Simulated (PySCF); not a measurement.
C7H11Pt (SMILES [CH3][Pt+2][CH3].c1cc[cH-]c1), charge +1, singlet, at a GFN2-xTB geometry (such geometries of metal compounds can be far from the true shape) (the multiplicity is a formal guess) (core potentials on Pt). Base run: DF-R2SCAN/def2-SVP (PySCF).

Input for PySCF:
```python
from pyscf import gto, scf, dft

mol = gto.M(
    atom='''
Pt    0.18897806    0.28858769    0.06648995
C    -0.09229954   -2.02693732    0.24863495
C    -0.34393704   -1.36712633   -1.03817772
C    -1.66776499   -0.74282498   -0.93263288
C    -2.07078205   -0.85302891    0.37373166
C    -1.09345188   -1.64866563    1.10667876
H     0.71721334   -2.71085495    0.44497825
H     0.14741562   -1.62608820   -1.97368318
H    -2.21923815   -0.31707313   -1.75486836
H    -2.99762258   -0.49683987    0.79173137
H    -1.20868110   -1.95420321    2.13336588
C     2.14858202    0.51393069    0.50083854
H     2.51138901   -0.42968522    0.91353793
H     2.14624269    1.28583831    1.28563800
H     2.80267380    0.83013717   -0.30928058
C     0.24439063    2.07033370   -0.87778736
H    -0.12422779    2.72831107   -0.07187247
H    -0.47061185    2.07416041   -1.70256880
H     1.20673547    2.43236986   -1.23090979
''',
    basis='def2-svp',
    ecp={'Pt': 'def2-svp'},
    charge=1,
    verbose=4,
)

mf = dft.RKS(mol)
mf.xc = 'r2scan'
mf = mf.density_fit(auxbasis='def2-universal-jkfit')
mf.kernel()
```

Each row names what was changed in the base input (with any setting that the change needs).

```
change                                       ΔE vs base (µEh)  SCF cycles                outcome
-------------------------------------------  ----------------  ----------  ---------------------
base                                                      0.0          14              converged
diis_space = 20                                           0.0          14              converged
diis = off (with mf.max_cycle = 100)                        -           -  cut at the time limit
conv_tol = 1e-7                                           0.0          12              converged
conv_tol_grad = 1e-3                                      0.0          14              converged
damp = 0.5; diis_start_cycle = 5                          0.0          22              converged
conv_tol_grad = 1e-7                                      0.0          19              converged
diis_space = 4                                            0.0          25              converged
DIIS = ADIIS                                              0.0          24              converged
diis_space = 12                                           0.0          14              converged
init_guess = atom                                         0.0          16              converged
level_shift = 0.1 (with mf.max_cycle = 100)               0.0          15              converged
```
